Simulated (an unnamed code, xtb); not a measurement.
PBE against PBE0 for Si(Me)2 (SMILES C[Si]C), multiplicity 1. Each level is taken at its own relaxed geometries (xtb for GFN2-xTB; the unnamed code for the rest; where no basis is named, def2-TZVP; DFT functionals carry a dispersion term only where D3 is named).

The structure compared is the lowest at PBE0 among those that both levels reach and that pass the checks made (modes over 15 cm⁻¹, clear bonding, no singlet with degenerate open orbitals and, where defined, T1 under 0.022 for singlets or 0.03 for open shells and <S²> within 0.1 of the pure value). Its geometry at PBE:

```xyz
9

Si     0.0150    -0.8517     0.9703
C      1.4308    -0.1497    -0.1028
H      1.6637     0.8407     0.3393
H      2.3537    -0.7437    -0.0566
H      1.1587     0.0367    -1.1543
C     -1.4295     0.1001     0.1600
H     -2.3418     0.1193     0.7719
H     -1.6717    -0.4730    -0.7586
H     -1.1786     1.1215    -0.1692
```
Charge 0, spin multiplicity 1.

```csv
quantity,GFN2-xTB,PBE,PBE0
mean C–H bond (Å),1.090,1.103,(withheld)
mean C–Si bond (Å),1.926,1.910,(withheld)
highest mode (cm⁻¹),3018,3055,(withheld)
harmonic zero-point energy (kcal/mol),44.97,43.15,(withheld)
```

### Question
Estimate the withheld PBE0 values from the levels shown.

### Answer

- mean C–H bond (Å), PBE0: 1.096
- mean C–Si bond (Å), PBE0: 1.897
- highest mode (cm⁻¹), PBE0: 3138
- harmonic zero-point energy (kcal/mol), PBE0: 44.46

PBE − PBE0: mean C–H bond (Å) +0.007; mean C–Si bond (Å) +0.014; highest mode (cm⁻¹) -83; harmonic zero-point energy (kcal/mol) -1.32.

The ab initio and DFT runs are restricted. Only some starts were tried; other isomers or loose complexes may lie lower. Modes are matched by rank, not by symmetry. 

PBE0 is itself an approximate functional, so these are differences between two approximations. Differences are taken before rounding.
Bonds are judged by distance (1.2 times the sum of covalent radii, 1.32 for bridging hydrogen, 1.5 where pieces are held stiffly; atoms across a flat four-ring of two O, N, S or halogen bridges, and doubly bridged s-block atoms, are not joined).
